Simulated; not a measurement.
All-electron atom: the lead ion Pb2+ in [Kr] 4d10 4f14 5s2 5p5 5d10 6s2 6p1 (not the ground configuration).

All-electron calculation, scalar-relativistic Kohn-Sham, B86b exchange with PBE correlation, spin-polarised, spherical densities, finite nucleus; open shells are filled with parallel spins first (spin-orbit coupling, left out, can overturn this in heavy ions); Fermi nuclear charge, rms radius 5.5012 fm. Program: a radial shooting solver on a logarithmic mesh with Libxc functionals.

Energy parts (hartree):
total: -20873.5420
kinetic: 23575.9457
electron-nucleus: -52027.1783
Hartree: 7964.4878
exchange-correlation: -386.7972

Orbitals (lengths in bohr, moments of r in powers of bohr):
orbital  occ.  eigenvalue (hartree)   <1/r>
1s up       1             -3237.923   101.3
1s down     1             -3237.917   101.3
2s up       1             -579.9849   23.79
2s down     1             -579.9814   23.79
2p up       3             -497.8421   20.91
2p down     3             -497.8366   20.91
3s up       1             -139.9648   8.818
3s down     1             -139.9607   8.818
3p up       3             -116.3961   7.980
3p down     3             -116.3914   7.980
3d up       5             -92.29805   7.489
3d down     5             -92.29335   7.489
4s up       1             -32.43337   3.798
4s down     1             -32.42574   3.798
4p up       3             -24.70474   3.414
4p down     3             -24.69689   3.415
4d up       5             -15.74076   3.070
4d down     5             -15.73168   3.071
5s up       1              -6.22135   1.605
5s down     1              -6.18128   1.605
4f up       7              -5.84411   2.677
4f down     7              -5.83245   2.679
5p up       3              -4.05931   1.379
5p down     2              -4.02022   1.378
5d up       5              -1.62213   1.047
5d down     5              -1.58910   1.044
6s up       1              -1.12568  0.6093
6s down     1              -1.09493  0.6119
6p up       1              -0.71588  0.4771
6p down     0              -0.68225  0.4770
7s up       0              -0.37077  0.2673

The highest occupied level is 6p up at -19.480 eV. The electron density at the nucleus is 2.957e+06 e/bohr^3 (large components only). The spin density at the nucleus is -7.483 e/bohr^3 (1s -3.461, 2s 0.959, 3s 1.421, 4s 1.308, 5s -2.705, 6s -5.005). The density falls to 0.001 e/bohr^3 at r = 3.95 bohr.

Run time: the calculation behind this took 0.31 s of wall time on one thread (processor not recorded).
